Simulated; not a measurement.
CH$_{5}$FOSSi, SMILES `OC(F)S[SiH3]`. Charge 0, multiplicity 1.

```xyz
10

O    -1.007   -0.706   -1.192
C    -0.361   -1.321   -0.164
F    -0.059   -2.618   -0.482
S     1.240   -0.547    0.286
Si    0.509    1.437    0.621
H    -0.381   -0.573   -1.914
H    -1.037   -1.332    0.692
H     0.194    2.145   -0.644
H    -0.708    1.381    1.471
H     1.611    2.135    1.326
```

List the harmonic frequencies (cm⁻¹, unscaled) at PBE0-D4/def2-TZVP. (Estimate.)

The calculation gave: 57, 119, 158, 330, 355, 473, 524, 575, 620, 633, 751, 909, 932, 952, 1045, 1152, 1248, 1337, 1421, 2228, 2238, 2252, 3121, 3802.

Is this a minimum?

Yes, all 24 modes are real.

Give the ideal-gas thermochemistry at 298.15 K and 1 bar (rigid rotor, harmonic oscillator; point group C1, symmetry number 1).

Zero-point energy 162.9 kJ/mol; H(298) − E = 183.6 kJ/mol; entropy 349.4 J/(mol·K), of which translation 167.7, rotation 114.2, vibration 67.5; G(298) − E = 79.5 kJ/mol. Modes under 100 cm⁻¹ are hindered rotations or soft bends, so the harmonic entropy is rough.

Wall times of runs on this molecule (10 atoms): PBE0-D4/def2-TZVP relaxation, 50 s; PBE0-D4/def2-TZVP vibrational analysis, 2.7 min. They ran on 4 threads of Arm Neoverse V1. The hosts were shared, and the program was a development build.
